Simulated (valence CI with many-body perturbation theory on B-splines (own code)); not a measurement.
Rg70+ in brief

Computed by configuration interaction combined with many-body perturbation theory (CI+MBPT): five valence electrons over a frozen Dirac-Fock core [Kr], radial functions for each j: 7 s, 7 p, 8 d, 6 f, 4 g, 1 h, with the one-electron correlation potential Σ1 (screened to all orders), the two-electron term Σ2, the three-electron term Σ3, Breit, model QED; selected single and double excitations, second order for the rest, scaled by the run's own slope (own B-spline code, finite nucleus).

No measured spectrum was set against this ion. As an estimate, large intervals hold to a few tenths of a per cent, small ones and those within an open d or f shell to about a per cent. The list stops below the first excitations out of the core. Only levels of the ground parity were solved; by the run's estimate the other parity begins above the list, which can be wrong where configurations are misplaced. The start configuration was taken from a lighter ion of the sequence.

Levels are named by their leading jj configuration (3d3/2^4 stands for four electrons in 3d with j = 3/2), which in mixed levels can hold well under half, so a name can repeat and another be missing.

Rates and lifetimes use the calculated energies. Strong lines usually hold to 10 to 20 %, long lifetimes can be off by a factor of two.

Problem. What is the ground level?

Solution. (4d3/2^4 4d5/2) J=5/2, composition 29 % 4d5 2D + 21 % 4d5 2F + 21 % 4d5 4P, g = 1.211.

Problem. What is the ionisation energy?

Solution. 5192.6 eV.

Problem. How well does LS coupling describe the low levels?

Solution. Among the lowest 10 levels the leading LS term, summed over configurations, holds 40 % on average. For single configurations the figures are 40 % in LS and 99 % in jj coupling. Terms mix most in the J = 5/2 level at 140.54 eV, where the leading one holds 27 %.

Time and hardware: the calculation behind this took 1.9 min of wall time on one thread of Arm Neoverse N1. The host was shared with other jobs.
